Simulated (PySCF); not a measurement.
Job file and geometry (Å, from GFN2-xTB) of an NMR shielding run on SMILES FC1(F)C[C@@H](Br)CC[SiH2]1, C5H9BrF2Si, PySCF 2.14.0, density-fitted response routines, GIAO PBE0/pcSseg-1 NMR shielding, non-relativistic, gas phase; density fitting, a coarse starting grid and PySCF grid level 2 are the driver's defaults:

```
$ OMP_NUM_THREADS=1 python probes_run.py task.json out

{"job": {"kind": "nmr", "xc": "PBE0", "basis": "pcSseg-1"}, "charge": 0, "multiplicity": 1}
F     -2.233279     1.618898    -0.804900
C     -1.196612     1.056418    -0.105170
F     -1.295545     1.608441     1.152205
C     -1.435764    -0.444314    -0.001940
C     -0.320033    -1.127990     0.771169
Br    -0.848851    -3.008254     1.061264
C      1.031185    -1.112973     0.070671
C      1.642042     0.291417     0.032316
Si     0.517417     1.530267    -0.871151
H     -2.395682    -0.612271     0.496318
H     -1.502915    -0.846556    -1.015523
H     -0.240627    -0.701240     1.774317
H      0.913753    -1.499778    -0.945237
H      1.711524    -1.785402     0.601026
H      1.816428     0.627864     1.057003
H      2.621015     0.233085    -0.442666
H      0.412325     1.257642    -2.304829
H      0.794860     2.921065    -0.536530
```

Q: Write the output of this run.

A: 
```
coarse grid: 72496 points
cycle   1  E = -3258.0293211062  dE = -1.928e-01  |g| = 9.699e-01  |ddm| = 3.883e+00
cycle   2  E = -3257.9532803291  dE =  7.604e-02  |g| = 1.067e+00  |ddm| = 1.061e+00
cycle   3  E = -3258.1204927120  dE = -1.672e-01  |g| = 2.196e-01  |ddm| = 7.356e-01
cycle   4  E = -3258.1273164279  dE = -6.824e-03  |g| = 5.578e-02  |ddm| = 1.497e-01
cycle   5  E = -3258.1278177337  dE = -5.013e-04  |g| = 1.500e-02  |ddm| = 6.123e-02
cycle   6  E = -3258.1278762523  dE = -5.852e-05  |g| = 3.768e-03  |ddm| = 1.971e-02
cycle   7  E = -3258.1278795293  dE = -3.277e-06  |g| = 1.148e-03  |ddm| = 4.076e-03
final grid: 152600 points
cycle   8  E = -3258.1278256398  dE =  1.630e-07  |g| = 1.582e-03  |ddm| = 3.176e-03
cycle   9  E = -3258.1278250443  dE =  5.955e-07  |g| = 2.289e-03  |ddm| = 3.020e-03
cycle  10  E = -3258.1278261794  dE = -1.135e-06  |g| = 1.578e-04  |ddm| = 1.860e-03
cycle  11  E = -3258.1278261852  dE = -5.870e-09  |g| = 2.080e-05  |ddm| = 1.688e-04
cycle  12  E = -3258.1278261853  dE = -6.412e-11  |g| = 7.465e-06  |ddm| = 1.806e-05
converged SCF energy = -3258.1278261853

GIAO shielding tensors (ppm)
atom      isotropic    diamagn.    paramagn.     s11        s22        s33       span
  0 F      288.611     472.263    -183.652    173.545    320.073    372.214    198.669
  1 C       54.644     246.376    -191.732     37.332     52.529     74.072     36.741
  2 F      299.835     475.671    -175.836    202.699    314.388    382.418    179.718
  3 C      133.024     248.944    -115.921    110.848    127.831    160.391     49.543
  4 C      125.828     244.569    -118.741     91.537    124.763    161.184     69.647
  5 Br    2034.504    3122.206   -1087.702   1317.452   1801.647   2984.412   1666.960
  6 C      147.172     246.866     -99.694    130.603    144.015    166.898     36.295
  7 C      176.903     251.571     -74.667    162.960    174.229    193.521     30.561
  8 Si     397.212     879.113    -481.901    378.646    395.946    417.045     38.400
  9 H       28.689      29.299      -0.610     23.114     30.232     32.722      9.608
 10 H       29.502      30.303      -0.801     26.137     30.278     32.090      5.953
 11 H       27.712      30.339      -2.627     22.534     28.196     32.407      9.873
 12 H       29.949      30.447      -0.497     25.705     30.727     33.416      7.711
 13 H       29.015      29.921      -0.906     21.930     31.143     33.972     12.041
 14 H       30.694      30.578       0.116     26.610     28.503     36.969     10.359
 15 H       30.531      29.061       1.470     25.083     27.730     38.782     13.699
 16 H       27.630      28.411      -0.781     24.813     25.119     32.958      8.145
 17 H       27.580      28.031      -0.452     24.233     24.987     33.519      9.286
```

Relativistic effects, spin–orbit coupling among them, are left out; they matter for Br and for the light atoms bonded to it.

Size and cost of the density-fitted run: 229 basis functions, 2 min wall time on 1 thread of an Arm Neoverse N1, shared host; peak memory 1 GiB.
